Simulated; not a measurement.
Species: Np41+. Configuration: [Kr] 4d10 4f6.

All-electron calculation, Dirac Kohn-Sham, PBE, spin-unpolarised, spherical densities, finite nucleus; open shells fill j = l - 1/2 first; Fermi nuclear charge, rms radius 5.7436 fm. Program: a radial shooting solver on a logarithmic mesh with Libxc functionals.

Energy parts (hartree):
| part | energy |
|---|---|
| total | -27874.3698 |
| kinetic | 34486.5508 |
| electron-nucleus | -68931.3006 |
| Hartree | 6991.1301 |
| exchange-correlation | -420.7500 |

Orbitals (lengths in bohr, moments of r in powers of bohr; <r^-3> diverges for s and p1/2; r(max) is where P^2 peaks; r(90%) holds 90 % of the orbital's charge):
orbital,occ.,eigenvalue (hartree),r(max),<r^-3>,<r^4>,r(90%)
1s1/2,2,-4424.301,0.007972,-,1.853e-07,0.0249
2s1/2,2,-878.8736,0.04777,-,0.00002498,0.0881
2p1/2,2,-850.8622,0.03397,-,0.00001421,0.0762
2p3/2,4,-702.3756,0.04303,36770,0.00002731,0.0899
3s1/2,2,-266.9315,0.1347,-,0.0008719,0.213
3p1/2,2,-254.0882,0.1245,-,0.0007354,0.205
3p3/2,4,-219.4673,0.1423,9268,0.001173,0.230
3d3/2,4,-199.0260,0.1094,1649,0.0007364,0.206
3d5/2,6,-192.0267,0.1141,1262,0.0008405,0.212
4s1/2,2,-108.2665,0.2940,-,0.01514,0.432
4p1/2,2,-102.4340,0.2890,-,0.01495,0.432
4p3/2,4,-92.32832,0.3203,2781,0.02175,0.473
4d3/2,4,-83.07765,0.3052,480.9,0.02069,0.470
4d5/2,6,-81.11139,0.3138,361.3,0.02280,0.482
4f5/2,6,-69.47991,0.2582,95.92,0.01788,0.457
4f7/2,0,-68.90560,0.2617,90.18,0.01864,0.461
5s1/2,0,-57.36916,0.5551,-,0.1525,0.764
5p1/2,0,-54.68573,0.5597,-,0.1607,0.775
5p3/2,0,-50.87341,0.6063,1080,0.2132,0.831

The highest occupied level is 4f5/2 at -1890.6 eV. The density falls to 0.001 e/bohr^3 at r = 0.97 bohr. Summed over all electrons, <r^2> = 3.199 bohr^2, which gives a Langevin (diamagnetic) susceptibility term of -2.53 x 10^-6 cm^3/mol. For comparison, the ionisation energy in NIST's Atomic Spectra Database is 1910 eV (theoretical). In exact Kohn-Sham theory the highest level is minus the ionisation energy; the functional's error, spin-orbit coupling or QED terms that a run lacks, the filling of open shells and the uncertainty of a tabulated value can all part the two.

Beside tabulated values, note that spin-unpolarised runs miss the spin-polarisation part of the exchange energy of open shells.

Timing: the run behind this took 0.13 s (wall time) on one thread (processor not recorded).
